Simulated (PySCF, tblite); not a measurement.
Isomers of [C6H10O]+ (charge +1 and doublet state), one GFN2-xTB conformer each. Single-point energies are computed at B3LYP/pcH-1 (PySCF, gas phase, no added dispersion term), electronic only. GFN2-xTB treats the open shell by occupation alone, and not every SCF solution was tested for stability.

| SMILES | GFN2-xTB relative energy (kJ/mol) |
| --- | --- |
| [CH2+][CH][C@H](C=O)CC | 193.4 |
| CC[C+]1[CH]CCO1 | 2.4 |
| [CH2+][CH][C@@H]1C[C@H]1OC | 153.5 |
| [CH2+][CH]/C(C)=C/OC | 94.4 |
| CO[C+]1[CH]CCC1 | 0.0 |

Conformers: `[CH2+:1][CH:2][C@H:3]([CH:4]=[O:5])[CH2:6][CH3:7]` (charge +1 and doublet state) with H–C1–C2–C3 -13° and 170°, C1–C2–C3–C4 47°, C2–C3–C4–O5 -68°, C2–C3–C6–C7 54°; `[CH3:1][CH2:2][C+:3]1[CH:4][CH2:5][CH2:6][O:7]1` (charge +1 and doublet state) with C1–C2–C3–C4 180°; `[CH2+:1][CH:2][C@@H:3]1[CH2:4][C@H:5]1[O:6][CH3:7]` (charge +1 and doublet state) with H–C1–C2–C3 176° and -3°, C1–C2–C3–C4 -166°, C4–C5–O6–C7 -175°; `[CH2+:1][CH:2]/[C:3]([CH3:4])=[CH:5]/[O:6][CH3:7]` (charge +1 and doublet state) with H–C1–C2–C3 1° and -179°, C1–C2–C3–C4 0°, C3–C5–O6–C7 180°; `[CH3:1][O:2][C+:3]1[CH:4][CH2:5][CH2:6][CH2:7]1` (charge +1 and doublet state) with C1–O2–C3–C4 180°.

Problem. What does B3LYP/pcH-1 give for the same structures?

Solution. 
| SMILES | B3LYP/pcH-1 E (Eh) | B3LYP/pcH-1 (kJ/mol) | GFN2-xTB (kJ/mol) | point group |
| --- | --- | --- | --- | --- |
| CC[C+]1[CH]CCO1 | -309.59990 | 0.0 | 2.4 | Cs |
| CO[C+]1[CH]CCC1 | -309.59298 | 18.2 | 0.0 | Cs |
| [CH2+][CH]/C(C)=C/OC | -309.59036 | 25.1 | 94.4 | – |
| [CH2+][CH][C@@H]1C[C@H]1OC | -309.55047 | 129.8 | 153.5 | C1 |
| [CH2+][CH][C@H](C=O)CC | -309.53959 | 158.3 | 193.4 | C1 |

GFN2-xTB puts CO[C+]1[CH]CCC1 lowest instead; measured from each level's own lowest isomer, the values differ by up to 69.3 kJ/mol ([CH2+][CH]/C(C)=C/OC: 94.4 against 25.1). Neighbours under 21 kJ/mol apart (CC[C+]1[CH]CCO1 and CO[C+]1[CH]CCC1; CO[C+]1[CH]CCC1 and [CH2+][CH]/C(C)=C/OC) can change places with a better method, another conformer or zero-point energy.

Problem. What happens when harmonic zero-point energies from GFN2-xTB frequencies are added?

Solution. 
```json
{"SMILES": "CC[C+]1[CH]CCO1", "ZPE (kJ/mol)": "375.9", "electronic (kJ/mol)": "0.0", "with ZPE (kJ/mol)": "0.0"}
{"SMILES": "CO[C+]1[CH]CCC1", "ZPE (kJ/mol)": "375.7", "electronic (kJ/mol)": "18.2", "with ZPE (kJ/mol)": "18.0"}
{"SMILES": "[CH2+][CH]/C(C)=C/OC", "ZPE (kJ/mol)": "368.7", "electronic (kJ/mol)": "25.1", "with ZPE (kJ/mol)": "17.9"}
{"SMILES": "[CH2+][CH][C@@H]1C[C@H]1OC", "ZPE (kJ/mol)": "369.2", "electronic (kJ/mol)": "129.8", "with ZPE (kJ/mol)": "123.1"}
{"SMILES": "[CH2+][CH][C@H](C=O)CC", "ZPE (kJ/mol)": "367.4", "electronic (kJ/mol)": "158.3", "with ZPE (kJ/mol)": "149.8"}
```

The zero-point energies span 8.5 kJ/mol. The lowest isomer stays, but the order above it changes.

Wall time of the runs with 17 atoms in the input: PySCF (5 runs), 57 to 79 s each. They ran on one thread of Arm Neoverse V1 or Arm Neoverse V2. The times give a sense of scale. The hosts were shared, so the times are rough.
